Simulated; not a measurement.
`N#CB(C#N)C#N` + CH₄ → `CB(C#N)C#N` + `C#N`  (formal exchange of groups at a B–C bond)

Gas-phase electronic energies from the program, PBE0-D4/def2-TZVP geometries. CCSD(T)/CBS adds triple-zeta CCSD(T) − MP2 to the extrapolated MP2 energy (def2 sets, frozen cores). This one scheme is used for every species. DFT in def2-TZVPP. B3LYP here is the variant with VWN-RPA as its local correlation; programs differ in this. HSE06 is defined as in plane-wave codes.

`N#CB(C#N)C#N`:

Cartesian coordinates in Å:
```
N 0.578 -2.125 -1.512
C 0.329 -1.208 -0.860
B 0.000 0.000 0.000
C -1.309 0.051 0.769
N -2.302 0.090 1.352
C 0.980 1.157 0.091
N 1.724 2.035 0.160
```

CH₄:

```xyz
5

C     0.000    0.000    0.000
H    -0.137    0.597    0.901
H     0.626   -0.862    0.227
H     0.481    0.606   -0.767
H    -0.970   -0.341   -0.361
```

`CB(C#N)C#N`:

```xyz
9

C    -1.013   -0.599    0.290
B     0.255    0.204   -0.071
C     1.317    0.539    0.982
N     2.094    0.778    1.798
C     0.536    0.655   -1.508
N     0.716    0.983   -2.598
H    -0.738   -1.659    0.160
H    -1.316   -0.487    1.331
H    -1.851   -0.414   -0.383
```

`C#N`:

Cartesian coordinates in Å:
```
C -0.024 0.008 0.002
N 1.062 -0.345 -0.086
H -1.038 0.337 0.085
```

| level | ΔE (kJ/mol) | difference from CCSD(T)/CBS |
| --- | --- | --- |
| PBE-D4 | 14.9 | 9.8 |
| revPBE-D4 | 16.4 | 11.3 |
| BLYP-D4 | 20.2 | 15.1 |
| r2SCAN-D4 | 12.0 | 6.9 |
| B97M-V | 17.4 | 12.3 |
| PBE0-D4 | 7.6 | 2.5 |
| B3LYP-D4 | 13.7 | 8.6 |
| r2SCANh-D4 | 9.4 | 4.3 |
| r2SCAN0-D4 | 5.7 | 0.6 |
| HSE06-D4 | 8.1 | 3.0 |
| BHLYP-D4 | 6.7 | 1.6 |
| CAM-B3LYP-D4 | 7.0 | 1.9 |
| ωB97X-V | 2.8 | -2.3 |
| ωB97M-V | 3.5 | -1.6 |
| B2PLYP | 13.6 | 8.5 |
| PBE-QIDH | 6.0 | 0.9 |
| PBE | 15.2 | 10.1 |
| r2SCAN | 12.0 | 6.9 |
| PBE0 | 7.9 | 2.8 |
| B3LYP | 14.3 | 9.2 |
| r2SCANh | 9.4 | 4.3 |
| HSE06 | 8.3 | 3.2 |
| BHLYP | 7.0 | 1.9 |
| CAM-B3LYP | 7.2 | 2.1 |
| LC-ωPBE | -1.4 | -6.5 |
| RPA@PBE/def2-TZVPP | 12.5 | 7.4 |
| HF/def2-SVP | 4.5 | -0.6 |
| MP2/def2-SVP | 16.9 | 11.8 |
| CCSD/def2-SVP | 10.5 | 5.4 |
| CCSD(T)/def2-SVP | 14.1 | 9.0 |
| HF/def2-TZVPP | 0.7 | -4.4 |
| MP2/def2-TZVPP | 11.7 | 6.6 |
| SCS-MP2/def2-TZVPP | 12.6 | 7.5 |
| CCSD/def2-TZVPP | 4.6 | -0.5 |
| CCSD(T)/def2-TZVPP | 8.1 | 3.0 |
| HF/def2-QZVPP | 0.5 | -4.6 |
| SCS-MP2/def2-QZVPP | 10.8 | 5.7 |
| HF/CBS(def2) | 0.4 | -4.7 |
| MP2/CBS(def2) | 8.7 | 3.6 |
| CCSD/CBS(def2) | 1.7 | -3.4 |
| CCSD(T)/CBS | 5.1 | 0 |

Largest T1 diagnostic among the species: 0.016.

From r2SCAN to r2SCAN0 (25 % exact exchange), in def2-TZVPP and without D4, ΔE moves by −6.3 kJ/mol. In def2-TZVPP, CCSD(T) changes the Hartree–Fock value by +7.4 kJ/mol (the triples alone add +3.5 kJ/mol) and MP2 changes it by +11.0 kJ/mol.

CCSD(T)/CBS has its own doubt, a few kJ/mol and more with outer-core shells, so smaller differences from it don't rank the levels.

Wall times of runs on species here (3 to 9 atoms): revPBE-D4/def2-TZVPP single point (4 runs), 0.25 to 3.1 s each; BHLYP-D4/def2-TZVPP single point (4 runs), 0.25 to 5 s each; r2SCAN-D4/def2-TZVPP single point (4 runs), 0.6 to 7.5 s each; CCSD(T)/def2-SVP single point (4 runs), 0.2 to 9 s each; wB97M-V/def2-TZVPP single point (4 runs), 0.9 to 16 s each; PBE0-D4/def2-TZVP vibrational analysis (4 runs), 1.7 s to 3.6 min each. They ran on 2 threads (processor not recorded). The program was a development build.
